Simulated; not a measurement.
Reactions of `C[NH][SnH]([Cl])[O]C`.

Gas-phase electronic energies from the program, PBE0-D4/def2-TZVP geometries. CBS: MP2 limit from def2 TZ/QZ plus the TZ coupled-cluster correction, frozen cores. This one scheme is used for every species, atoms too. DFT in def2-TZVPP. Open shells (•) are unrestricted, without spin–orbit coupling. Spin–orbit coupling would lower the free atoms: a little for C, Cl, O; strongly for Sn. Elements past krypton have def2 core potentials. For Mo, Sn outer-core shells are correlated without core-valence functions, so the limit isn't a true one: a few kJ/mol of doubt a bond, and 10 to 20 or more in all where bonds break to atoms. One conformer a species, not always the lowest.

```csv
reaction,ωB97X-V (eV),B2PLYP (eV)
`C[NH][SnH]([Cl])[O]C` → `C[O][Sn][Cl]` + CH₃NH₂,-0.42,-0.75
`C[NH][SnH]([Cl])[O]C` + `C=CC(F)Cl` → `C[NH][SnH]([F])[Cl]` + `C=CC(Cl)OC`,-0.66,-0.68
`C[NH][SnH]([Cl])[O]C` + `C[N]=[Mo](=[O])([F])[Cl]` → `C[NH][SnH]([Cl])[Cl]` + `C[N]=[Mo](=[O])([F])[O]C`,-0.51,-0.46
`C[NH][SnH]([Cl])[O]C` + H₂S → `C[O][SnH]([SH])[Cl]` + CH₃NH₂,-0.66,-0.69
`C[NH][SnH]([Cl])[O]C` + `CCO[SiH3]` → `C[NH][SnH2][O]C` + `CCO[SiH2]Cl`,-0.11,-0.10
`C[NH][SnH]([Cl])[O]C` + HCl → `C[O][SnH]([Cl])[Cl]` + CH₃NH₂,-0.97,-0.98
`C[NH][SnH]([Cl])[O]C` + `CO[SiH]([SiH3])Cl` → `C[O][SnH]([Cl])[O]C` + `CN[SiH]([SiH3])Cl`,0.14,0.16
`C[NH][SnH]([Cl])[O]C` + `CN(C)[Si]F` → `C[NH][SnH]([F])[O]C` + `CN(C)[Si]Cl`,0.73,0.73
`C[NH][SnH]([Cl])[O]C` + HCl → `C[NH][SnH]([Cl])[Cl]` + CH₃OH,-0.73,-0.74
`C[NH][SnH]([Cl])[O]C` → 2 C• + Cl• + 8 H• + N• + O• + Sn•,50.10,49.15
```

Give the CCSD(T)/CBS values in the same order. (An estimate is asked.)

The program gave: -0.46, -0.66, -0.42, -0.65, -0.08, -0.91, 0.15, 0.74, -0.70, 50.11 eV.

Largest T1 diagnostic: 0.022, for `C[N]=[Mo](=[O])([F])[Cl]`.

Wall times of runs on species here (2 to 14 atoms): PBE0-D4/def2-TZVPP single point (23 runs), 0.2 to 11 s each on 2 to 8 threads, plus one NVIDIA H100 GPU for 6 of the runs; PBE0-D4/def2-TZVP vibrational analysis (18 runs), 1.5 s to 6.6 min each on 2 to 8 threads, plus one NVIDIA H100 GPU for one of the runs. They ran on various AMD EPYC, Arm Neoverse and Intel Xeon processors (where recorded). Some hosts and some GPUs were shared, so the times are rough. The program was a development build.
